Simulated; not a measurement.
CH$_{5}$O$_{2}$Si (`C[SiH]([O])O`) radical. Total charge 0; spin multiplicity 2.

Z-matrix (Å, degrees):
```
C
Si 1 1.852
H 1 1.091 2 110.5
H 1 1.092 2 109.9 3 -120.6
H 1 1.092 2 110.2 3 120.3
O 2 1.651 1 112.2 3 -56.7
O 2 1.638 1 106.2 3 176.2
H 2 1.498 1 114.5 3 52.5
H 7 0.958 2 118.1 1 176.3
```

List the harmonic frequencies (cm⁻¹, unscaled) at PBE0-D4/def2-TZVP. (Best estimate.)

The program gave: 123, 184, 246, 272, 329, 598, 673, 713, 782, 821, 838, 898, 963, 1266, 1443, 1445, 2138, 3061, 3148, 3159, 3922.

Is this a minimum?

Yes, all 21 modes are real.

Give the ideal-gas thermochemistry at 298.15 K and 1 bar (rigid rotor, harmonic oscillator; point group C1, symmetry number 1).

Zero-point energy 161.6 kJ/mol; H(298) − E = 180.3 kJ/mol; entropy 323.9 J/(mol·K), of which translation 163.1, rotation 105.2, vibration 49.9, electronic 5.8; G(298) − E = 83.8 kJ/mol.

And at 400, 500, 600, 800 and 1000 K?


| T (K) | H − E (kJ/mol) | S (J/mol/K) | G − E (kJ/mol) |
| --- | --- | --- | --- |
| 400 | 191.0 | 354.4 | 49.2 |
| 500 | 202.9 | 381.0 | 12.4 |
| 600 | 216.1 | 405.0 | -26.9 |
| 800 | 245.0 | 446.4 | -112.2 |
| 1000 | 276.5 | 481.6 | -205.1 |

Wall times of runs on this molecule (9 atoms): PBE0-D4/def2-TZVP relaxation, 45 s; PBE0-D4/def2-TZVP vibrational analysis, 76 s. They ran on 4 threads of AMD EPYC 7B13. The hosts were shared with other jobs. The program was a development build.
